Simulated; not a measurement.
Consider the atomization: `C#C[O][GeH2][SiH3]` → 2 C• + Ge• + 6 H• + O• + Si•.

Gas-phase electronic energies from the program, PBE0-D4/def2-TZVP geometries. CBS: MP2 limit from def2 TZ/QZ plus the TZ coupled-cluster correction, frozen cores. This one scheme is used for every species, atoms too. Functionals use def2-TZVPP. B3LYP here is the variant with VWN-RPA as its local correlation; programs differ in this. Open shells (•) are unrestricted, without spin–orbit coupling. Spin–orbit coupling would lower the free atoms: a little for C, O, Si; clearly for Ge. Bonds to Ge are less sure, by a few kJ/mol each and by 10 to 20 or more in all where they break to atoms, as the def2 sets lack core-valence functions. Scalar relativity is left out up to krypton. Each species was taken in one conformer, which may not be the lowest.

```
           level  ΔE (kcal/mol)
      r2SCAN0-D4          891.1
          revPBE          880.8
           B3LYP          894.0
CCSD(T)/def2-SVP          851.1
```

Problem. What does CCSD(T)/CBS give? (Estimate.)

Solution. The calculation gave: +906.6 kcal/mol. The listed levels differ from it by -15.5, -25.8, -12.6, -55.5 kcal/mol.

Largest T1 diagnostic among the species: 0.013.

The D4 term adds +9.9 kcal/mol with B3LYP and +5.3 kcal/mol with PBE0; it sums over pairs of atoms, weighted by their polarisabilities, and B3LYP, whose exchange is more repulsive, gets the larger term. From BLYP to BHLYP (50 % exact exchange), in def2-TZVPP and without D4, ΔE moves by −22.7 kcal/mol: exact exchange takes away binding that semilocal exchange gives to molecules.

For atomizations the MP2-based limit and the directly extrapolated one differ by several kJ/mol either way, and by 10 to 25 for some Ge, Se and Sn compounds, so smaller differences from it don't rank the levels.

Wall-clock times of runs on species here (11 atoms): PBE0-D4/def2-TZVPP single point, 4.6 s; r2SCAN0-D4/def2-TZVPP single point, 9 s; CCSD(T)/def2-SVP single point, 13 s; PBE0-D4/def2-TZVP relaxation, 33 s; PBE0-D4/def2-TZVP vibrational analysis, 4 min; CCSD(T)/def2-TZVPP single point, 5.3 min. They ran on 4 threads of Arm Neoverse V1 (where recorded). Some hosts were shared with other jobs. The program was a development build.
